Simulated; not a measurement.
The numbers below are computed, except where a source is named.
All-electron atom: Au6+ in [Xe] 4f14 5d(3/2: 4, 5/2: 1).

Level of theory: Dirac Kohn-Sham, PBE, spin-unpolarised, spherical densities, finite nucleus; Fermi nuclear charge, rms radius 5.4371 fm (a radial shooting solver on a logarithmic mesh with Libxc functionals).

Energy parts (eV):
total: -517959.82
kinetic: 594692.61
electron-nucleus: -1297892.06
Hartree: 195099.96
exchange-correlation: -9860.33

Orbitals (lengths in bohr, moments of r in powers of bohr; <r^-3> diverges for s and p1/2; r(90%) holds 90 % of the orbital's charge):
orbital  occ.  eigenvalue (eV)  <r^-3>  r(90%)
1s1/2       2        -80698.65       -  0.0308
2s1/2       2        -14301.52       -   0.110
2p1/2       2        -13722.16       -  0.0967
2p3/2       4        -11886.70   20510   0.108
3s1/2       2        -3442.959       -   0.270
3p1/2       2        -3181.506       -   0.261
3p3/2       4        -2776.435    4769   0.283
3d3/2       4        -2340.875   832.8   0.256
3d5/2       6        -2253.799   690.7   0.263
4s1/2       2        -816.3789       -   0.584
4p1/2       2        -704.6606       -   0.595
4p3/2       4        -607.4892    1147   0.643
4d3/2       4        -424.3360   179.7   0.674
4d5/2       6        -406.2281   145.7   0.691
4f5/2       6        -171.2623   30.40   0.791
4f7/2       8        -167.4320   28.89   0.802
5s1/2       2        -194.3877       -    1.30
5p1/2       2        -157.3714       -    1.41
5p3/2       4        -139.7702   206.7    1.52
5d3/2       4         -87.2965   23.10    1.89
5d5/2       1         -85.0035   18.63    1.93

The highest occupied level is 5d5/2 at -85.004 eV. For comparison, the ionisation energy in NIST's Atomic Spectra Database is 94 eV (theoretical). In exact Kohn-Sham theory the highest level is minus the ionisation energy, but local and semilocal functionals leave it too shallow, through self-interaction and a potential that decays too fast; potentials with the right tail come closer. Summed over all electrons, <r^2> = 27.50 bohr^2, which gives a Langevin (diamagnetic) susceptibility term of -21.8 x 10^-6 cm^3/mol. The electron density at the nucleus is 2.143e+06 e/bohr^3.

Beside tabulated values, note that spin-unpolarised runs miss the spin-polarisation part of the exchange energy of open shells.

Cost: the run behind this took 0.16 s of wall time on one thread (processor not recorded).
